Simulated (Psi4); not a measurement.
The Psi4 input:
```
memory 2 GB

molecule {
0 2
  C     1.37748544   -0.08453153    0.14048362
  B     0.02649544    0.29523667   -0.54583626
  C    -1.38643265   -0.01516650    0.04383900
  H     1.60841259   -1.11719610   -0.13034565
  H     2.24036755    0.51069630   -0.15720758
  H     1.31883806   -0.05461498    1.23178911
  H    -1.40860248   -0.94562308    0.61746017
  H    -2.19971890   -0.05775153   -0.68020086
  H    -1.63809079    0.78649418    0.74175039
}

set basis aug-cc-pvdz
set reference uks

energy('pbe')
print_variables()
```

Estimate the total energy that PBE/aug-cc-pVDZ (Psi4) returns for this input.

-104.4435 Eh

What number of basis functions does PBE/aug-cc-pVDZ give?

123

These values belong to the state on which the SCF converged, which isn't shown to be the lowest.

Roughly what does it cost on one core?

about 17 core-seconds (a rough figure).
